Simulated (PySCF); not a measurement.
A series of related molecules.

All values: PBE0/pcSseg-1 (PySCF) at GFN2-xTB geometries, gas phase, one conformer each.

(1) Rank by LUMO energy, lowest first.
A. `CC#C[Si@H](F)C(C)(C)CS`
B. `C[Si@H](F)C(C)(C)CS`
C. `CC(C)(CS)[Si@H](F)CF`
D. `C=C[Si@@H](F)C(C)(C)CS`
E. `CC(C)(CS)[Si@@H](F)S[SiH3]`

(2) Rank by the highest Hirshfeld charge on any atom, highest value first.
A. `CS[Si@@H](F)C(C)(C)CS`
B. `C(CS)([Si@H](C)F)(C)C`
C. `C(C(C)([Si@H](S[SiH3])F)C)S`
D. `CC#C[Si@H](F)C(C)(C)CS`
E. `CC(C)(CS)[SiH](F)F`

Results:

(1) D (-0.69 eV), A (-0.35 eV), E (-0.18 eV), C (0.07 eV), B (0.56 eV).

(2) E (+0.504 e), B (+0.445 e), D (+0.426 e), C (+0.401 e), A (+0.379 e).

All values together:

```json
{"SMILES": "CC(C)(CS)[SiH2]F", "change": "parent", "formula": "C4H11FSSi", "μ (D)": "1.42", "HOMO (eV)": "-7.12", "LUMO (eV)": "0.06", "lowest IAO charge (e)": "-0.543 (F)", "highest IAO charge (e)": "+1.054 (Si)", "lowest Hirshfeld charge (e)": "-0.204 (F)", "highest Hirshfeld charge (e)": "+0.401 (Si)"}
{"SMILES": "CC(C)(CS)[Si@@H](F)S[SiH3]", "change": "H on Si replaced by SSiH3", "formula": "C4H13FS2Si2", "μ (D)": "2.17", "HOMO (eV)": "-6.92", "LUMO (eV)": "-0.18", "lowest IAO charge (e)": "-0.538 (F)", "highest IAO charge (e)": "+1.097 (Si)", "lowest Hirshfeld charge (e)": "-0.198 (F)", "highest Hirshfeld charge (e)": "+0.401 (Si)"}
{"SMILES": "CS[Si@@H](F)C(C)(C)CS", "change": "H on Si replaced by SCH3", "formula": "C5H13FS2Si", "μ (D)": "0.76", "HOMO (eV)": "-7.05", "LUMO (eV)": "0.04", "lowest IAO charge (e)": "-0.541 (F)", "highest IAO charge (e)": "+1.080 (Si)", "lowest Hirshfeld charge (e)": "-0.198 (F)", "highest Hirshfeld charge (e)": "+0.379 (Si)"}
{"SMILES": "CC(C)(CS)[Si@H](F)S", "change": "H on Si replaced by SH", "formula": "C4H11FS2Si", "μ (D)": "1.48", "HOMO (eV)": "-7.03", "LUMO (eV)": "-0.03", "lowest IAO charge (e)": "-0.535 (F)", "highest IAO charge (e)": "+1.117 (Si)", "lowest Hirshfeld charge (e)": "-0.201 (F)", "highest Hirshfeld charge (e)": "+0.409 (Si)"}
{"SMILES": "CC(C)(CS)[Si@H](F)CF", "change": "H on Si replaced by CH2F", "formula": "C5H12F2SSi", "μ (D)": "1.49", "HOMO (eV)": "-6.99", "LUMO (eV)": "0.07", "lowest IAO charge (e)": "-0.543 (F)", "highest IAO charge (e)": "+1.173 (Si)", "lowest Hirshfeld charge (e)": "-0.205 (F)", "highest Hirshfeld charge (e)": "+0.418 (Si)"}
{"SMILES": "C[Si@H](F)C(C)(C)CS", "change": "H on Si replaced by CH3", "formula": "C5H13FSSi", "μ (D)": "2.11", "HOMO (eV)": "-6.85", "LUMO (eV)": "0.56", "lowest IAO charge (e)": "-0.741 (C)", "highest IAO charge (e)": "+1.202 (Si)", "lowest Hirshfeld charge (e)": "-0.213 (C)", "highest Hirshfeld charge (e)": "+0.445 (Si)"}
{"SMILES": "CC(C)(CS)[SiH](F)F", "change": "H on Si replaced by F", "formula": "C4H10F2SSi", "μ (D)": "3.14", "HOMO (eV)": "-6.89", "LUMO (eV)": "0.54", "lowest IAO charge (e)": "-0.530 (F)", "highest IAO charge (e)": "+1.440 (Si)", "lowest Hirshfeld charge (e)": "-0.198 (F)", "highest Hirshfeld charge (e)": "+0.504 (Si)"}
{"SMILES": "C=C[Si@@H](F)C(C)(C)CS", "change": "H on Si replaced by vinyl", "formula": "C6H13FSSi", "μ (D)": "1.39", "HOMO (eV)": "-6.83", "LUMO (eV)": "-0.69", "lowest IAO charge (e)": "-0.541 (F)", "highest IAO charge (e)": "+1.192 (Si)", "lowest Hirshfeld charge (e)": "-0.200 (F)", "highest Hirshfeld charge (e)": "+0.436 (Si)"}
{"SMILES": "CC#C[Si@H](F)C(C)(C)CS", "change": "H on Si replaced by propynyl", "formula": "C7H13FSSi", "μ (D)": "2.83", "HOMO (eV)": "-6.90", "LUMO (eV)": "-0.35", "lowest IAO charge (e)": "-0.535 (F)", "highest IAO charge (e)": "+1.188 (Si)", "lowest Hirshfeld charge (e)": "-0.201 (F)", "highest Hirshfeld charge (e)": "+0.426 (Si)"}
{"SMILES": "C#C[Si@H](F)C(C)(C)CS", "change": "H on Si replaced by ethynyl", "formula": "C6H11FSSi", "μ (D)": "1.17", "HOMO (eV)": "-6.94", "LUMO (eV)": "-0.73", "lowest IAO charge (e)": "-0.531 (F)", "highest IAO charge (e)": "+1.209 (Si)", "lowest Hirshfeld charge (e)": "-0.196 (F)", "highest Hirshfeld charge (e)": "+0.454 (Si)"}
{"SMILES": "CC(C)(CS)[Si@@H](F)C(F)F", "change": "H on Si replaced by CHF2", "formula": "C5H11F3SSi", "μ (D)": "1.98", "HOMO (eV)": "-7.02", "LUMO (eV)": "-0.10", "lowest IAO charge (e)": "-0.538 (F)", "highest IAO charge (e)": "+1.178 (Si)", "lowest Hirshfeld charge (e)": "-0.201 (F)", "highest Hirshfeld charge (e)": "+0.438 (Si)"}
```

Conformers: `[CH3:1][C:2]([CH3:3])([CH2:4][SH:5])[SiH2:6][F:7]` with C1–C2–C4–S5 -174°, C2–C4–S5–H 83°, C1–C2–Si6–F7 -46°; `[CH3:1][C:2]([CH3:3])([CH2:4][SH:5])[Si@@H:6]([F:7])[S:8][SiH3:9]` with C1–C2–C4–S5 -59°, C2–C4–S5–H 79°, C1–C2–Si6–F7 -177°, C2–Si6–S8–Si9 -170°; `[CH3:1][S:2][Si@@H:3]([F:4])[C:5]([CH3:6])([CH3:7])[CH2:8][SH:9]` with C1–S2–Si3–F4 43°, S2–Si3–C5–C6 171°, Si3–C5–C8–S9 50°, C5–C8–S9–H -92°; `[CH3:1][C:2]([CH3:3])([CH2:4][SH:5])[Si@H:6]([F:7])[SH:8]` with C1–C2–C4–S5 61°, C2–C4–S5–H 74°, C1–C2–Si6–F7 56°, C2–Si6–S8–H 149°; `[CH3:1][C:2]([CH3:3])([CH2:4][SH:5])[Si@H:6]([F:7])[CH2:8][F:9]` with C1–C2–C4–S5 171°, C2–C4–S5–H -94°, C1–C2–Si6–F7 50°, C2–Si6–C8–F9 -61°; `[CH3:1][Si@H:2]([F:3])[C:4]([CH3:5])([CH3:6])[CH2:7][SH:8]` with C1–Si2–C4–C5 -64°, Si2–C4–C7–S8 179°, C4–C7–S8–H 76°; `[CH3:1][C:2]([CH3:3])([CH2:4][SH:5])[SiH:6]([F:7])[F:8]` with C1–C2–C4–S5 57°, C2–C4–S5–H 68°, C1–C2–Si6–F7 -46°; `[CH2:1]=[CH:2][Si@@H:3]([F:4])[C:5]([CH3:6])([CH3:7])[CH2:8][SH:9]` with C1–C2–Si3–F4 -13°, C2–Si3–C5–C6 59°, Si3–C5–C8–S9 179°, C5–C8–S9–H 75°; `[CH3:1][C:2]#[C:3][Si@H:4]([F:5])[C:6]([CH3:7])([CH3:8])[CH2:9][SH:10]` with C3–Si4–C6–C7 75°, Si4–C6–C9–S10 -53°, C6–C9–S10–H 81°; `[CH:1]#[C:2][Si@H:3]([F:4])[C:5]([CH3:6])([CH3:7])[CH2:8][SH:9]` with C2–Si3–C5–C6 -177°, Si3–C5–C8–S9 180°, C5–C8–S9–H 73°; `[CH3:1][C:2]([CH3:3])([CH2:4][SH:5])[Si@@H:6]([F:7])[CH:8]([F:9])[F:10]` with C1–C2–C4–S5 59°, C2–C4–S5–H -80°, C1–C2–Si6–F7 69°, C2–Si6–C8–F9 106°.

Problem. Give the shifts from the parent, `CC(C)(CS)[SiH2]F`.

Solution. 
```json
{"SMILES": "CC(C)(CS)[Si@@H](F)S[SiH3]", "change in μ (D)": "+0.75", "change in HOMO (eV)": "+0.20", "change in LUMO (eV)": "-0.24"}
{"SMILES": "CS[Si@@H](F)C(C)(C)CS", "change in μ (D)": "-0.66", "change in HOMO (eV)": "+0.07", "change in LUMO (eV)": "-0.02"}
{"SMILES": "CC(C)(CS)[Si@H](F)S", "change in μ (D)": "+0.06", "change in HOMO (eV)": "+0.09", "change in LUMO (eV)": "-0.09"}
{"SMILES": "CC(C)(CS)[Si@H](F)CF", "change in μ (D)": "+0.07", "change in HOMO (eV)": "+0.13", "change in LUMO (eV)": "+0.01"}
{"SMILES": "C[Si@H](F)C(C)(C)CS", "change in μ (D)": "+0.69", "change in HOMO (eV)": "+0.27", "change in LUMO (eV)": "+0.50"}
{"SMILES": "CC(C)(CS)[SiH](F)F", "change in μ (D)": "+1.72", "change in HOMO (eV)": "+0.23", "change in LUMO (eV)": "+0.48"}
{"SMILES": "C=C[Si@@H](F)C(C)(C)CS", "change in μ (D)": "-0.03", "change in HOMO (eV)": "+0.29", "change in LUMO (eV)": "-0.75"}
{"SMILES": "CC#C[Si@H](F)C(C)(C)CS", "change in μ (D)": "+1.41", "change in HOMO (eV)": "+0.22", "change in LUMO (eV)": "-0.41"}
{"SMILES": "C#C[Si@H](F)C(C)(C)CS", "change in μ (D)": "-0.25", "change in HOMO (eV)": "+0.18", "change in LUMO (eV)": "-0.79"}
{"SMILES": "CC(C)(CS)[Si@@H](F)C(F)F", "change in μ (D)": "+0.56", "change in HOMO (eV)": "+0.10", "change in LUMO (eV)": "-0.16"}
```

Timing: 11 timed runs behind this (PBE0/pcSseg-1 NMR shielding; inputs of 18 to 23 atoms) took 47 s to 2.5 min of wall time each (median 99 s), on one thread of Arm Neoverse N1. The hosts were shared with other jobs.
